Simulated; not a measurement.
`BN[SiH2]Cl` + CH₄ → `BN[SiH2]C` + HCl  (formal exchange of groups at the Si–Cl bond)

Gas-phase electronic energies from the program, PBE0-D4/def2-TZVP geometries. CCSD(T)/CBS is the MP2 limit (def2-TZVPP, def2-QZVPP) plus CCSD(T) − MP2 in def2-TZVPP, frozen cores. This one scheme is used for every species. Functionals use def2-TZVPP. B3LYP here is the variant with VWN-RPA as its local correlation; programs differ in this. One conformer a species, not always the lowest.

| level | ΔE (kJ/mol) |
| --- | --- |
| revPBE-D4 | 104.5 |
| r2SCAN-D4 | 110.7 |
| PBE0-D4 | 107.1 |
| B3LYP-D4 | 110.0 |
| r2SCANh | 111.3 |
| CCSD(T)/def2-SVP | 104.3 |
| MP2/def2-QZVPP | 112.0 |
| HF/CBS(def2) | 118.8 |

**Question.** What does CCSD(T)/CBS give? (Estimate.)

**Answer.** Computed: +108.0 kJ/mol. The listed levels differ from it by -3.5, 2.7, -0.9, 2.0, 3.3, -3.7, 4.0, 10.8 kJ/mol.

**Question.** What do rigid-rotor, harmonic-oscillator terms from PBE0-D4/def2-TZVP frequencies (298.15 K, 1 bar) make of the CCSD(T)/CBS value? (Estimate.)

**Answer.** Computed: ΔZPE = -8.7 kJ/mol, ΔH = +100.2 kJ/mol, ΔS = 9 J/(mol·K), ΔG = +97.4 kJ/mol. Modes under 50 cm⁻¹ make the entropy rough.

Largest T1 diagnostic among the species: 0.012.

At CCSD(T), def2-SVP lies −3.7 kJ/mol from the extrapolated value and def2-TZVPP −3.2 kJ/mol. From BLYP to BHLYP (50 % exact exchange), in def2-TZVPP and without D4, ΔE moves by +4.2 kJ/mol.

CCSD(T)/CBS has its own doubt, a few kJ/mol and more with outer-core shells, so smaller differences from it don't rank the levels.

Wall times of runs on species here (2 to 12 atoms): revPBE-D4/def2-TZVPP single point (4 runs), 0.2 to 4.3 s each on 2 threads; PBE0-D4/def2-TZVPP single point (4 runs), 0.2 to 5 s each on 2 threads; CCSD(T)/def2-QZVPP single point (3 runs), 0.95 to 17 s each on 2 threads, plus one NVIDIA H100 GPU for one of the runs; PBE0-D4/def2-TZVP vibrational analysis (4 runs), 1.5 s to 3.8 min each on 2 threads. The processor wasn't recorded. Some GPUs were shared with other jobs. The program was a development build.
